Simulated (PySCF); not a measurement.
# LrO(OH) at several levels of theory

Computed with PySCF 2.14.0 (density fitting, no spin-orbit coupling) at the geometry relaxed with PBE0:

```xyz
4
LrO(OH) (singlet)
Lr   -0.0563   -0.0386   -0.4349
O     1.0825    0.0315    1.0180
O    -1.9245    0.0208    0.3317
H    -2.2023    0.0756    1.2505
```

```
 level                                                       basis    state  HOMO (eV)  gap (eV)  charge on Lr1 (e)  population of f-type functions on Lr1 (core shells left out)  dipole about the centre of mass (D)  largest force component (eV/Å)
  PBE0    Lr Stuttgart RSC 1997 with ECP60, O def2-SVP, H def2-SVP  singlet      -6.58      3.90               0.73                                                         14.12                                 6.01                            0.00
revPBE                                                    the same  singlet      -5.19      1.90               0.59                                                         14.11                                 5.26                            0.88
  PBE0  Lr Stuttgart RSC 1997 with ECP60, O def2-TZVP, H def2-TZVP  singlet      -6.57      3.87               1.17                                                         14.04                                 6.07                            0.21
```

Charges are Mulliken's, which hang on the basis. The relaxation used the grid (50, 194), these runs (75, 302) or, all-electron (x2c bases, spin-free X2C Hamiltonian), (99, 590).

Problem. What does BLYP with Lr Stuttgart RSC 1997 with ECP60, O def2-SVP, H def2-SVP give here?

Solution. state singlet, HOMO (eV) -5.20, gap (eV) 1.73, charge on Lr1 (e) 0.54, population of f-type functions on Lr1 (core shells left out) 14.11, dipole about the centre of mass (D) 5.11, largest force component (eV/Å) 1.26. Time: 16 s on 2 threads of Arm Neoverse N1, on a shared host, from an already converged density.

In the first row's basis the gap widens with exact exchange: 1.7 to 1.9 eV for BLYP, revPBE (none); 3.9 eV for PBE0 (a fixed share).

No other spin state of this charge was computed.
